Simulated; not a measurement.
input.yaml

```yaml
crystal:
  periodic: [false, false, false]
  atoms:
    - { symbol: Ti, position_ang: [0.0, 0.0, 0.0] }
    - { symbol: Cl, position_ang: [0.0, 0.0, 2.62] }
    - { symbol: F, position_ang: [1.7257, 0.0, -0.6094] }
    - { symbol: F, position_ang: [-0.8619, 1.4933, -0.6094] }
    - { symbol: F, position_ang: [-0.8619, -1.4933, -0.6094] }
    - { symbol: Si, position_ang: [0.0, 0.0, 5.05] }
    - { symbol: H, position_ang: [-0.7436, -1.1581, 5.5374] }
    - { symbol: H, position_ang: [1.3747, -0.0649, 5.5374] }
    - { symbol: H, position_ang: [-0.6311, 1.223, 5.5374] }
magnetization:
  spin_polarized: true
  initial_magnetization: 1
basis:
  gaussian: { orbitals: def2-SVP }
hamiltonian:
  xc: hf
relax:
  f_tol: 0.15
  max_steps: 25
  restrain:
    - { distance: [1, 5], at: 2.13, k: 30.0 }
    - { distance: [0, 1], at: 3.57, k: 30.0 }
```

Run as:

```bash
$ dft run input.yaml --threads 4 --pin off --max-ram 5120MiB --backend cpu --events-out ev --progress --plain --runs-dir out
```

Hardware: 4 threads of AMD EPYC 7B13 (Zen 3) (shared host).

Roughly how long does this run take, and how much memory?

60 s, with a peak of 0.7 GiB, for 6 ionic steps.
